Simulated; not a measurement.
**Cost against result**

Saddle point of CH₆O₂SSi, singlet (CH₄OSSi ([O][C]([SiH3])[SH]) + H₂O → CH₄OSSi ([OH][C]([SiH2])[SH]) + H₂O; bonds formed: H1–O7, O5–H6; bonds broken: H1–Si2, H6–O7), PBE0-D4/def2-TZVP structure:

```
11
angstrom
H 1.5098 -0.0864 0.8637
Si 0.7990 1.1362 -0.4707
C -0.8576 0.1407 -0.2188
S -2.3656 0.8604 -0.6697
O -0.8598 -0.9914 0.3171
H 0.2892 -1.2145 0.8320
O 1.3373 -1.1121 1.2914
H 1.0842 0.5797 -1.8417
H 0.2706 2.5072 -0.7672
H -3.1676 -0.1153 -0.1897
H 1.9608 -1.7047 0.8535
```

Barriers are electronic and count from the start structure reached by relaxing down the imaginary mode.

Computed with an electronic-structure code (basis: as named in each row); correlated methods freeze the cores. B3LYP uses VWN-RPA correlation. Extrapolation: Hartree–Fock as exp(−7.88 √X), correlation as X^−2.97.

Times are rough, for one single point on 8 threads of a shared host (AMD EPYC 9R45).

The estimate by CCSD(T) at an estimated basis limit (MP2 extrapolated from triple and quadruple zeta, plus CCSD(T) − MP2 in triple zeta) is 188.8 kJ/mol.

```json
{"method": "HF", "basis": "STO-3G", "time (s)": "under 1", "barrier (kJ/mol)": "221.3", "method less estimate": "32.5"}
{"method": "PBE-D4", "basis": "STO-3G", "time (s)": "under 1", "barrier (kJ/mol)": "33.6", "method less estimate": "-155.2"}
{"method": "SPW92", "basis": "def2-SVP", "time (s)": "under 1", "barrier (kJ/mol)": "75.8", "method less estimate": "-113.0"}
{"method": "B3LYP-D4", "basis": "6-31G", "time (s)": "under 1", "barrier (kJ/mol)": "131.7", "method less estimate": "-57.1"}
{"method": "PBE-D4", "basis": "def2-SVP", "time (s)": "under 1", "barrier (kJ/mol)": "118.9", "method less estimate": "-69.8"}
{"method": "PBE0-D4", "basis": "def2-SVP", "time (s)": "under 1", "barrier (kJ/mol)": "142.4", "method less estimate": "-46.3"}
{"method": "SPW92", "basis": "def2-TZVPP", "time (s)": "under 1", "barrier (kJ/mol)": "93.9", "method less estimate": "-94.8"}
{"method": "BLYP-D4", "basis": "def2-TZVPP", "time (s)": "under 1", "barrier (kJ/mol)": "155.6", "method less estimate": "-33.2"}
{"method": "PBE-D4", "basis": "def2-TZVPP", "time (s)": "under 1", "barrier (kJ/mol)": "134.1", "method less estimate": "-54.7"}
{"method": "B3LYP-D4", "basis": "def2-TZVPP", "time (s)": "under 1", "barrier (kJ/mol)": "170.1", "method less estimate": "-18.6"}
{"method": "BHLYP-D4", "basis": "def2-TZVPP", "time (s)": "under 1", "barrier (kJ/mol)": "195.3", "method less estimate": "6.5"}
{"method": "PBE0-D4", "basis": "def2-TZVPP", "time (s)": "under 1", "barrier (kJ/mol)": "154.6", "method less estimate": "-34.2"}
{"method": "CAM-B3LYP-D4", "basis": "def2-TZVPP", "time (s)": "under 1", "barrier (kJ/mol)": "176.2", "method less estimate": "-12.5"}
{"method": "r2SCAN-D4", "basis": "def2-TZVPP", "time (s)": "under 1", "barrier (kJ/mol)": "154.2", "method less estimate": "-34.6"}
{"method": "wB97M-V", "basis": "def2-SVP", "time (s)": "1", "barrier (kJ/mol)": "161.3", "method less estimate": "-27.4"}
{"method": "CCSD(T)", "basis": "def2-SVP", "time (s)": "1", "barrier (kJ/mol)": "186.5", "method less estimate": "-2.3"}
{"method": "r2SCAN0-D4", "basis": "def2-TZVPP", "time (s)": "1", "barrier (kJ/mol)": "167.3", "method less estimate": "-21.5"}
{"method": "RPA on PBE", "basis": "def2-TZVPP", "time (s)": "1", "barrier (kJ/mol)": "186.6", "method less estimate": "-2.2"}
{"method": "B2PLYP", "basis": "def2-TZVPP", "time (s)": "1", "barrier (kJ/mol)": "182.0", "method less estimate": "-6.8"}
{"method": "PBE-QIDH", "basis": "def2-TZVPP", "time (s)": "1", "barrier (kJ/mol)": "176.4", "method less estimate": "-12.4"}
{"method": "B97M-V", "basis": "def2-TZVPP", "time (s)": "2", "barrier (kJ/mol)": "171.2", "method less estimate": "-17.5"}
{"method": "wB97X-V", "basis": "def2-TZVPP", "time (s)": "2", "barrier (kJ/mol)": "183.9", "method less estimate": "-4.8"}
{"method": "wB97M-V", "basis": "def2-TZVPP", "time (s)": "2", "barrier (kJ/mol)": "178.7", "method less estimate": "-10.1"}
{"method": "MP2", "basis": "def2-QZVPP", "time (s)": "5", "barrier (kJ/mol)": "189.3", "method less estimate": "0.5"}
{"method": "CCSD(T)", "basis": "def2-TZVPP", "time (s)": "26", "barrier (kJ/mol)": "186.3", "method less estimate": "-2.5"}
```

All methods are single points on the PBE0-D4 structures.

No T1 diagnostic of these runs exceeds 0.021. The restricted Hartree–Fock reference is unstable towards an unrestricted one at one or more of these structures.

Labels in which every atom is bracketed show which atoms are joined, not bond orders.
